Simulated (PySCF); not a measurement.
trans-1,3,3,3-tetrafluoropropene (C₃H₂F₄), SMILES F/C=C/C(F)(F)F.

Coordinates come from a B3LYP-D3(BJ)/def2-SVP optimisation.

Two levels are set side by side: PBE/def2-TZVP (PySCF) and HF/def2-TZVP (PySCF). Same geometry, gas phase. Differences are taken from unrounded values.

| quantity | HF |
|---|---|
| orbital gap (eV) | 14.72 |
| highest occupied level (eV) | -11.46 |
| lowest empty level (eV) | 3.26 |
| dipole moment (D) | 1.28 |
| mean polarisability (bohr³) | 35.9 |

Q: What does PBE give, and how far is it from HF? (The exact figures need the calculation; the answer reports its results.)

A: 
```
quantity                       PBE  PBE minus HF
---------------------------  -----  ------------
orbital gap (eV)              5.46         -9.26
highest occupied level (eV)  -7.21          4.24
lowest empty level (eV)      -1.75         -5.01
dipole moment (D)             1.18         -0.10
mean polarisability (bohr³)   39.8           3.9
```

Without exact exchange PBE keeps part of each electron's self-repulsion, which lifts occupied levels and narrows the gap. Loosely held outer electrons make PBE densities more polarisable. Differences between two approximate levels are no errors against the true value.

Rough cost on one machine, each run with all the roots and properties that it gave: HF against PBE about 1/2.
